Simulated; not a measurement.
Reactions of ClF3Sn (`[F][Sn]([F])([F])[Cl]`).

Gas-phase electronic energies from the program, PBE0-D4/def2-TZVP geometries. CCSD(T)/CBS is the MP2 limit (def2-TZVPP, def2-QZVPP) plus CCSD(T) − MP2 in def2-TZVPP, frozen cores. This one scheme is used for every species. DFT in def2-TZVPP. B3LYP here is the variant with VWN-RPA as its local correlation; programs differ in this. Elements past krypton have def2 core potentials. For Br, Ge, I, Se, Sn, Ti outer-core shells are correlated without core-valence functions, which leaves a few kJ/mol of doubt a bond. Scalar relativity is left out up to krypton. Each species was taken in one conformer, which may not be the lowest.

| reaction | B2PLYP (eV) | B3LYP-D4 (eV) | revPBE-D4 (eV) |
| --- | --- | --- | --- |
| `[F][Sn]([F])([F])[Cl]` + `CB(Cl)Cl` → `[CH3][Sn]([F])([F])[F]` + boron trichloride | -0.06 | -0.05 | -0.09 |
| `[F][Sn]([F])([F])[Cl]` + `ClB[SeH]` → `[F][Sn]([F])([Cl])[Cl]` + `FB[SeH]` | -0.88 | -0.91 | -0.78 |
| `[F][Sn]([F])([F])[Cl]` + `C[CH](C)[GeH3]` → `[F][Sn]([F])([F])[GeH3]` + `CC(C)Cl` | 0.17 | 0.11 | 0.13 |
| `[F][Sn]([F])([F])[Cl]` + `ICI` → `[F][Sn]([F])([F])[I]` + `ClCI` | -0.13 | -0.17 | -0.17 |
| `[F][Sn]([F])([F])[Cl]` + H₂S → `[F][Sn]([F])([F])[SH]` + HCl | 0.11 | 0.09 | 0.06 |
| `[F][Sn]([F])([F])[Cl]` + `[OH][Ti]([OH])([OH])[I]` → `[F][Sn]([F])([Cl])[I]` + `[OH][Ti]([OH])([OH])[F]` | -0.86 | -0.97 | -0.93 |
| `[F][Sn]([F])([F])[Cl]` + NH₃ → `[NH2][Sn]([F])([F])[F]` + HCl | 0.67 | 0.69 | 0.68 |
| `[F][Sn]([F])([F])[Cl]` + `FC(F)(F)CI` → `[F][Sn]([F])([Cl])[I]` + `FCC(F)(F)F` | -0.29 | -0.36 | -0.27 |
| `[F][Sn]([F])([F])[Cl]` + `Cl[SiH2]Br` → `[F][Sn]([F])([Cl])[Br]` + `F[SiH2]Cl` | -1.09 | -1.10 | -0.95 |
| `[F][Sn]([F])([F])[Cl]` + HI → `[F][Sn]([F])([F])[I]` + HCl | -0.31 | -0.34 | -0.33 |

**Question.** Give the CCSD(T)/CBS values in the same order. (Best estimate.)

**Answer.** The program gave: -0.05, -0.85, 0.25, -0.11, 0.10, -0.88, 0.66, -0.24, -1.07, -0.37 eV.

Largest T1 diagnostic: 0.023, for `[OH][Ti]([OH])([OH])[F]`.

Wall-clock times of runs on species here (2 to 14 atoms): revPBE-D4/def2-TZVPP single point (27 runs), 0.15 to 6 s each on 2 to 4 threads, plus one NVIDIA H100 GPU for one of the runs; PBE0-D4/def2-TZVP vibrational analysis (27 runs), 1.5 s to 12 min each on 2 to 4 threads, plus one NVIDIA H100 GPU for 2 of the runs. They ran on various AMD EPYC, Arm Neoverse and Intel Xeon processors (where recorded). Some hosts and some GPUs were shared, so the times are rough. The program was a development build.
